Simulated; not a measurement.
Reactions of C2H9ClSi2, SMILES `C[Si](C)([SiH3])Cl`.

Program: an electronic-structure code. Geometries: PBE0-D4/def2-TZVP. ΔE: electronic, gas phase. CCSD(T)/CBS is the MP2 limit (def2-TZVPP, def2-QZVPP) plus CCSD(T) − MP2 in def2-TZVPP, frozen cores. This one scheme is used for every species. Double bonds are as drawn, so ΔE can hold a change between cis and trans. DFT in def2-TZVPP. For Ge outer-core shells are correlated without core-valence functions, which leaves a few kJ/mol of doubt a bond. Scalar relativity is left out up to krypton. Each species was taken in one conformer, which may not be the lowest.

| reaction | CCSD(T)/CBS(def2) (kJ/mol) |
| --- | --- |
| `C[Si](C)([SiH3])Cl` + `OC(O)(F)CF` → `C[Si](C)(O)Cl` + `OC(F)([SiH3])CF` | -105 |
| `C[Si](C)([SiH3])Cl` + `O=C[SiH2]Cl` → `C[Si](C)(Cl)Cl` + `O=C[SiH2][SiH3]` | -20 |
| `C[Si](C)([SiH3])Cl` + `[AlH2][CH]1N[SiH2]1` → `C[Si]([AlH2])([SiH3])Cl` + `CC1N[SiH2]1` | 52 |
| `C[Si](C)([SiH3])Cl` + `C#N` → `C[Si](C)(Cl)C#N` + SiH₄ | ? |
| `C[Si](C)([SiH3])Cl` + `CCBS` → `[SiH3]CBS` + `C[Si](C)(C)Cl` | ? |
| `C[Si](C)([SiH3])Cl` + `C#COCCS` → `[SiH3]OCCS` + `C#C[Si](C)(C)Cl` | -220 |
| `C[Si](C)([SiH3])Cl` + `CC(C)[O][Al]([F])[Cl]` → `C[Si]([SiH3])(Cl)Cl` + `CC(C)[O][Al]([CH3])[F]` | 52 |
| `C[Si](C)([SiH3])Cl` + `[AlH2][S][SiH3]` → `C[Si]([AlH2])([SiH3])Cl` + `CS[SiH3]` | 189 |
| `C[Si](C)([SiH3])Cl` + `C/C=N/C` → `C[Si](C)(C)Cl` + `C/N=C\[SiH3]` | ? |
| `C[Si](C)([SiH3])Cl` + `C#[C][GeH2][OH]` → `C#C[Si](C)(C)Cl` + `[OH][GeH2][SiH3]` | -39 |

(1) Fill in the missing values. (Best estimate.)

Largest T1 diagnostic: 0.016, for `O=C[SiH2][SiH3]`.

## Answers

(1) Computed: `C[Si](C)([SiH3])Cl` + `C#N` → `C[Si](C)(Cl)C#N` + SiH₄: -49.4 kJ/mol; `C[Si](C)([SiH3])Cl` + `CCBS` → `[SiH3]CBS` + `C[Si](C)(C)Cl`: -71.7 kJ/mol; `C[Si](C)([SiH3])Cl` + `C/C=N/C` → `C[Si](C)(C)Cl` + `C/N=C\[SiH3]`: -9.9 kJ/mol.

Wall times of runs on species here (3 to 17 atoms): PBE0-D4/def2-TZVPP single point (28 runs), 0.3 to 31 s each on 2 to 4 threads, plus one NVIDIA H100 GPU for 4 of the runs; PBE0-D4/def2-TZVP vibrational analysis (21 runs), 3.6 s to 4.7 min each on 2 to 4 threads. They ran on various AMD EPYC, Arm Neoverse and Intel Xeon processors (where recorded). Some hosts and some GPUs were shared, and the program was a development build.
